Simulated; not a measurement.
Program: an electronic-structure code.

The input (input.yaml):

```yaml
crystal:
  periodic: [false, false, false]
  atoms:
    - { symbol: "N", position_ang: [-0.32368, 1.56441, 0.08901] }
    - { symbol: C, position_ang: [-0.81996, 0.4481, 0.43112] }
    - { symbol: Si, position_ang: [0.0838, -1.22156, 0.01774] }
    - { symbol: O, position_ang: [1.35752, -0.55003, -0.70911] }
    - { symbol: H, position_ang: [0.56677, 1.57111, -0.40984] }
    - { symbol: H, position_ang: [-0.75545, 2.46926, 0.27731] }
    - { symbol: H, position_ang: [-1.76777, 0.45826, 0.95906] }
    - { symbol: H, position_ang: [-0.82259, -1.91736, -0.87875] }
    - { symbol: H, position_ang: [0.37116, -1.81963, 1.30882] }
    - { symbol: H, position_ang: [2.11018, -1.00256, -1.08537] }
total_charge: 1
basis:
  gaussian: { orbitals: def2-SVP }
hamiltonian:
  xc: pbe
  dispersion: d4
neb:
  order_check: false
  images: 9
  f_tol: 0.03
  max_iterations: 8
  final_atoms:
    - { symbol: "N", position_ang: [-0.32368, 1.56441, 0.08901] }
    - { symbol: C, position_ang: [-0.81996, 0.4481, 0.43112] }
    - { symbol: Si, position_ang: [0.0838, -1.22156, 0.01774] }
    - { symbol: O, position_ang: [0.2302, -1.71838, 1.54528] }
    - { symbol: H, position_ang: [0.56677, 1.57111, -0.40984] }
    - { symbol: H, position_ang: [-0.75545, 2.46926, 0.27731] }
    - { symbol: H, position_ang: [-1.76777, 0.45826, 0.95906] }
    - { symbol: H, position_ang: [1.33202, -0.81865, -0.60594] }
    - { symbol: H, position_ang: [-0.87069, -1.97619, -0.77386] }
  initial_path: idpp
```

Run as:

```bash
$ dft run input.yaml --threads 1 --pin off --max-ram 2048MiB --backend cpu --events-out ev --progress --plain --runs-dir out
```

What happens when this is run?

The input was rejected before any iteration.

```
Error: invalid value for `neb.final_atoms`: lists 9 atoms but crystal.atoms has 10 — the final endpoint must contain the same atoms in the same order
```

Timing: the PBE-D4/def2-SVP path search behind this (10 atoms in its input) lasted 0.02 s of wall time on one thread of Arm Neoverse V2. The host was shared, and the program was a development build.
